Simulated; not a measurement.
Species: Ra23+. Configuration: [Kr] 4d10 4f13 5s2 5p3 6p1 (not the ground configuration). All-electron calculation, Dirac Kohn-Sham, BLYP, spin-unpolarised, spherical densities, point nucleus; open shells fill j = l - 1/2 first. Program: a radial shooting solver on a logarithmic mesh with Libxc functionals.

X-ray form factor f0, the Fourier transform of the density (f0(0) = 65):

sin(theta)/lambda (1/angstrom)  f0 (electrons)
0.05                                    64.821
0.1                                     64.294
0.15                                    63.440
0.2                                     62.295
0.25                                    60.903
0.3                                     59.309
0.4                                     55.704
0.5                                     51.799
0.6                                     47.823
0.8                                     40.206
1                                       33.564
1.25                                    27.031
1.5                                     22.319
2                                       16.691

Run time: the run behind this took 0.17 s of wall time on one thread (processor not recorded).
